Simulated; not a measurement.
The gold ion Au75+, configuration [He] 2s2. Method: scalar-relativistic Kohn-Sham, r2SCAN, spin-polarised, spherical densities, finite nucleus; meta-GGA in the generalised Kohn-Sham scheme; Fermi nuclear charge, rms radius 5.4371 fm; computed with a radial shooting solver on a logarithmic mesh with Libxc functionals.

Radial electron density D(r) = 4 pi r^2 rho(r):

```
   r/bohr * D(r) (the largest magnitude, 101, reaches the edge; | marks zero)
 0.001021 |     *
 0.001115 |     *
 0.001227 |      *
 0.001351 |        *
 0.001475 |         *
 0.001624 |          *
 0.001787 |            *
 0.001967 |             *
 0.002148 |               *
 0.002365 |                 *
 0.002603 |                   *
 0.002842 |                      *
 0.003129 |                        *
 0.003444 |                           *
 0.003791 |                              *
  0.00414 |                                 *
 0.004557 |                                    *
 0.005016 |                                       *
 0.005477 |                                          *
 0.006029 |                                             *
 0.006637 |                                                *
 0.007306 |                                                  *
 0.007978 |                                                    *
 0.008781 |                                                     *
 0.009666 |                                                      *
  0.01056 |                                                      *
  0.01162 |                                                     *
  0.01279 |                                                   *
  0.01408 |                                                *
  0.01537 |                                            *
  0.01692 |                                        *
  0.01863 |                                   *
  0.02034 |                               *
  0.02239 |                          *
  0.02465 |                      *
  0.02713 |                  *
  0.02963 |                *
  0.03261 |              *
   0.0359 |              *
   0.0392 |              *
  0.04315 |               *
   0.0475 |                *
  0.05228 |                 *
  0.05709 |                 *
  0.06284 |                 *
  0.06917 |               *
  0.07554 |             *
  0.08315 |           *
  0.09153 |        *
   0.1007 |     *
     0.11 |   *
   0.1211 |  *
   0.1333 |*
   0.1456 |*
   0.1602 *
   0.1764 *
   0.1942 *
    0.212 *
   0.2334 *
```

D(r) has 2 maxima, at r = 0.00990, 0.0566 bohr, and minima at 0.0362 bohr, inside which lie 2.08 electrons.

Run time: the calculation behind this took 0.05 s of wall time on one thread (processor not recorded).
